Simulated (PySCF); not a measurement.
A geometry optimisation, step by step.

Compound: W(CMe)Me3, C₅H₁₂W (singlet state).
Bonds: W1–C2, W1–C7, W1–C11, W1–C15, C2–C3. Hydrogens: H4, H5, H6 on C3; H8, H9, H10 on C7; H12, H13, H14 on C11; H16, H17, H18 on C15.

Computed by this run: PBE0-D3(BJ)/def2-SVP geometry optimisation, gas phase, def2 core potentials past Kr in PySCF; density fitting, grid level 1; the optimiser is geomeTRIC in internal coordinates, started from a GFN2-xTB structure with every atom displaced at random (about 0.03 Å). 8 of its 9 geometries are shown. The frame can shift and turn from step to step; on so coarse a grid that alone can change the energy by a few meV, and forces under 0.02 eV/Å are noise.

Step 0: E = -7193.6622 eV, largest atomic force 6.047 eV/Å
```
atom  x, y, z in Å  |  force x, y, z in eV/Å
W1      0.062   -0.074   -0.514   -1.754   1.754   3.730
C2     -0.015   -0.021    1.336    0.462  -0.510  -6.008
C3     -0.058   -0.019    2.750    4.060   1.363   1.279
H4      0.638    0.868    3.146   -1.728  -1.370  -0.485
H5     -1.030   -0.006    3.124   -2.100   0.309   1.115
H6      0.481   -0.898    3.145   -0.222  -0.195   0.034
C7      2.145   -0.009   -1.004   -1.095  -0.123  -0.362
H8      2.239   -0.067   -2.118    0.096  -0.121   0.402
H9      2.666   -0.821   -0.500    0.398  -0.448   0.003
H10     2.597    0.922   -0.661    0.134   0.432   0.157
C11    -1.081    1.832   -0.965    0.423  -1.554  -0.485
H12    -0.970    1.979   -2.065   -0.321  -0.117   0.117
H13    -0.726    2.764   -0.536    0.458   0.287   0.566
H14    -2.165    1.779   -0.695    0.491  -0.270  -0.195
C15    -1.078   -1.856   -1.013    0.128   2.552   0.040
H16    -2.062   -1.849   -0.538   -0.150  -0.144   0.244
H17    -0.493   -2.683   -0.720    0.761  -1.655   0.483
H18    -1.209   -1.821   -2.094   -0.042  -0.192  -0.634
```

Step 1: E = -7194.4010 eV, largest atomic force 3.515 eV/Å
```
atom  x, y, z in Å  |  force x, y, z in eV/Å
W1      0.024   -0.024   -0.493   -0.395   0.356  -3.475
C2     -0.013   -0.001    1.198    0.019  -0.205   2.932
C3     -0.031   -0.007    2.654    0.998   0.136   0.605
H4      0.588    0.832    3.053   -0.526  -0.081  -0.089
H5     -1.042    0.018    3.077   -0.127   0.106   0.099
H6      0.494   -0.900    3.043   -0.255  -0.113  -0.054
C7      2.074    0.012   -0.968   -0.005  -0.057   0.141
H8      2.181   -0.055   -2.070    0.082  -0.059   0.051
H9      2.614   -0.812   -0.474    0.135  -0.028  -0.112
H10     2.530    0.955   -0.622    0.044   0.039   0.011
C11    -1.027    1.741   -0.940    0.152   0.223  -0.284
H12    -0.948    1.892   -2.037   -0.166  -0.025  -0.011
H13    -0.635    2.659   -0.472    0.018  -0.041   0.150
H14    -2.092    1.662   -0.661   -0.002  -0.046  -0.006
C15    -1.059   -1.769   -0.976    0.162   0.394  -0.002
H16    -2.045   -1.775   -0.489   -0.037  -0.190   0.081
H17    -0.472   -2.647   -0.672   -0.105  -0.263   0.030
H18    -1.198   -1.764   -2.073    0.007  -0.148  -0.069
```

Step 2: E = -7194.5136 eV, largest atomic force 1.922 eV/Å
```
atom  x, y, z in Å  |  force x, y, z in eV/Å
W1      0.002    0.007   -0.534    0.287  -0.440   1.849
C2     -0.007    0.002    1.250   -0.035  -0.014  -1.288
C3     -0.004   -0.014    2.725   -0.187  -0.472  -0.200
H4      0.566    0.819    3.130    0.181   0.523   0.157
H5     -1.027    0.022    3.156    0.204  -0.005  -0.142
H6      0.496   -0.923    3.107   -0.137  -0.044  -0.051
C7      2.066    0.017   -0.987   -0.042  -0.020   0.134
H8      2.193   -0.055   -2.082    0.081  -0.006  -0.105
H9      2.614   -0.812   -0.502   -0.030   0.064  -0.062
H10     2.529    0.960   -0.637   -0.027  -0.054  -0.021
C11    -1.022    1.747   -0.988   -0.029   0.621  -0.200
H12    -0.977    1.905   -2.085   -0.051   0.017  -0.035
H13    -0.620    2.651   -0.494   -0.073  -0.090  -0.019
H14    -2.080    1.655   -0.695   -0.123  -0.002   0.066
C15    -1.058   -1.752   -0.998    0.160  -0.047  -0.104
H16    -2.044   -1.781   -0.507    0.005  -0.082   0.010
H17    -0.482   -2.648   -0.683   -0.171   0.144  -0.043
H18    -1.201   -1.785   -2.099   -0.013  -0.094   0.055
```

Step 3: E = -7194.5606 eV, largest atomic force 0.450 eV/Å
```
atom  x, y, z in Å  |  force x, y, z in eV/Å
W1      0.007   -0.001   -0.521   -0.201   0.247   0.318
C2      0.002   -0.009    1.238   -0.008   0.014  -0.358
C3      0.006   -0.023    2.710    0.092  -0.027   0.001
H4      0.572    0.833    3.118   -0.062   0.011  -0.029
H5     -1.017    0.016    3.124    0.047   0.007  -0.037
H6      0.491   -0.938    3.094   -0.056   0.000  -0.013
C7      2.075    0.005   -0.975   -0.102  -0.041   0.039
H8      2.212   -0.066   -2.072    0.019   0.006  -0.013
H9      2.623   -0.824   -0.494    0.003   0.008  -0.012
H10     2.538    0.944   -0.623   -0.014  -0.004   0.005
C11    -1.043    1.795   -0.992    0.217  -0.204   0.000
H12    -1.009    1.956   -2.091   -0.018  -0.015   0.054
H13    -0.642    2.695   -0.496   -0.001  -0.045   0.007
H14    -2.102    1.703   -0.690    0.000  -0.025   0.024
C15    -1.052   -1.772   -0.990    0.135   0.101  -0.037
H16    -2.039   -1.812   -0.501   -0.003  -0.029   0.013
H17    -0.483   -2.664   -0.670   -0.046   0.027   0.010
H18    -1.195   -1.822   -2.090   -0.003  -0.032   0.028
```

Step 5: E = -7194.5707 eV, largest atomic force 0.046 eV/Å
```
atom  x, y, z in Å  |  force x, y, z in eV/Å
W1      0.002    0.005   -0.527   -0.008  -0.002  -0.045
C2      0.001   -0.006    1.223    0.004  -0.003   0.039
C3      0.005   -0.018    2.693   -0.004  -0.015  -0.017
H4      0.561    0.844    3.098    0.010   0.019   0.010
H5     -1.020    0.026    3.098   -0.005   0.000   0.002
H6      0.480   -0.934    3.084   -0.003  -0.001   0.003
C7      2.064    0.003   -0.978    0.002  -0.012  -0.008
H8      2.209   -0.059   -2.075    0.003   0.007   0.002
H9      2.611   -0.828   -0.501    0.000   0.001   0.001
H10     2.527    0.940   -0.618   -0.002   0.001   0.005
C11    -1.031    1.788   -0.977    0.013   0.011   0.000
H12    -1.014    1.959   -2.073   -0.010   0.004   0.001
H13    -0.623    2.680   -0.473   -0.001   0.002  -0.001
H14    -2.085    1.692   -0.658    0.001  -0.003   0.009
C15    -1.046   -1.768   -0.991   -0.005   0.003  -0.019
H16    -2.033   -1.818   -0.502   -0.003  -0.007  -0.003
H17    -0.476   -2.654   -0.658    0.006   0.004   0.018
H18    -1.188   -1.837   -2.088    0.000  -0.009   0.003
```

Step 6: E = -7194.5713 eV, largest atomic force 0.039 eV/Å
```
atom  x, y, z in Å  |  force x, y, z in eV/Å
W1      0.000    0.005   -0.532    0.003  -0.003   0.038
C2      0.001   -0.006    1.220    0.004  -0.005  -0.031
C3      0.004   -0.016    2.690   -0.026   0.000  -0.012
H4      0.558    0.847    3.095    0.012   0.005   0.004
H5     -1.022    0.029    3.093    0.006  -0.002  -0.004
H6      0.476   -0.932    3.084    0.005   0.000   0.001
C7      2.063    0.001   -0.981    0.005  -0.002  -0.002
H8      2.211   -0.056   -2.078    0.000   0.004  -0.002
H9      2.610   -0.832   -0.507   -0.004   0.002   0.000
H10     2.526    0.937   -0.616   -0.003  -0.003   0.004
C11    -1.030    1.793   -0.973    0.006  -0.001   0.004
H12    -1.024    1.969   -2.067   -0.005   0.004  -0.001
H13    -0.617    2.681   -0.467    0.002  -0.002  -0.005
H14    -2.081    1.696   -0.644   -0.003  -0.001   0.006
C15    -1.044   -1.771   -0.993   -0.012  -0.005  -0.004
H16    -2.033   -1.824   -0.506    0.000   0.001  -0.005
H17    -0.471   -2.652   -0.651    0.005   0.012   0.007
H18    -1.184   -1.850   -2.090    0.005  -0.004   0.004
```

Step 7: E = -7194.5717 eV, largest atomic force 0.034 eV/Å
```
atom  x, y, z in Å  |  force x, y, z in eV/Å
W1     -0.001    0.005   -0.535    0.010   0.008   0.031
C2      0.001   -0.007    1.216    0.001  -0.005  -0.027
C3      0.003   -0.016    2.686   -0.029  -0.004  -0.004
H4      0.556    0.848    3.091    0.014   0.007   0.004
H5     -1.024    0.031    3.087    0.006  -0.002  -0.004
H6      0.474   -0.931    3.082    0.006   0.000  -0.001
C7      2.062    0.000   -0.984    0.005   0.006   0.000
H8      2.213   -0.051   -2.081   -0.002   0.001  -0.002
H9      2.607   -0.835   -0.513   -0.003   0.000  -0.002
H10     2.524    0.933   -0.613   -0.002  -0.004   0.002
C11    -1.030    1.796   -0.968   -0.005  -0.010   0.004
H12    -1.034    1.977   -2.062   -0.001   0.001  -0.001
H13    -0.612    2.682   -0.463    0.005  -0.001  -0.005
H14    -2.078    1.699   -0.629   -0.001   0.003   0.002
C15    -1.042   -1.773   -0.993   -0.017  -0.009   0.005
H16    -2.032   -1.829   -0.510    0.001   0.004  -0.005
H17    -0.466   -2.648   -0.641    0.004   0.008   0.000
H18    -1.178   -1.863   -2.090    0.007  -0.001   0.000
```

Step 8: E = -7194.5719 eV, largest atomic force under 0.02 eV/Å
```
atom  x, y, z in Å  |  force x, y, z in eV/Å
W1     -0.001    0.005   -0.537    0.007   0.000   0.013
C2      0.001   -0.008    1.214   -0.002  -0.001  -0.013
C3      0.002   -0.016    2.684   -0.007   0.001   0.005
H4      0.557    0.847    3.089    0.002  -0.003  -0.001
H5     -1.025    0.030    3.085    0.003   0.000  -0.002
H6      0.473   -0.932    3.079    0.002   0.000  -0.001
C7      2.062    0.000   -0.986    0.001   0.008   0.002
H8      2.213   -0.047   -2.083   -0.001   0.000  -0.001
H9      2.606   -0.837   -0.516   -0.001  -0.002  -0.002
H10     2.524    0.932   -0.611    0.001  -0.002   0.001
C11    -1.030    1.797   -0.966   -0.011  -0.007   0.002
H12    -1.040    1.979   -2.060    0.000  -0.002  -0.001
H13    -0.608    2.683   -0.463    0.005   0.000  -0.003
H14    -2.076    1.701   -0.621    0.001   0.004   0.001
C15    -1.042   -1.774   -0.994   -0.006  -0.001   0.005
H16    -2.034   -1.830   -0.513    0.001   0.003  -0.003
H17    -0.464   -2.645   -0.634    0.000   0.001  -0.002
H18    -1.173   -1.869   -2.090    0.005   0.000  -0.001
```

Question: Summarise the path.

Answer: The energy falls by 0.9097 eV from step 0 to step 8; nine tenths of that is first reached at step 2. It falls at every step. The largest force goes from 6.047 to under 0.02 eV/Å. Among the bonds W1–C11 changes most, from 2.267 to 2.111 Å; the atoms move by 0.092 Å rms after alignment.

The cost below is that of the whole optimisation. Time: 2.6 min wall; peak memory 0.66 GiB. Hardware: one thread of an Arm Neoverse V1, no GPU, shared host with 32 logical CPUs at a one-minute load of 13.
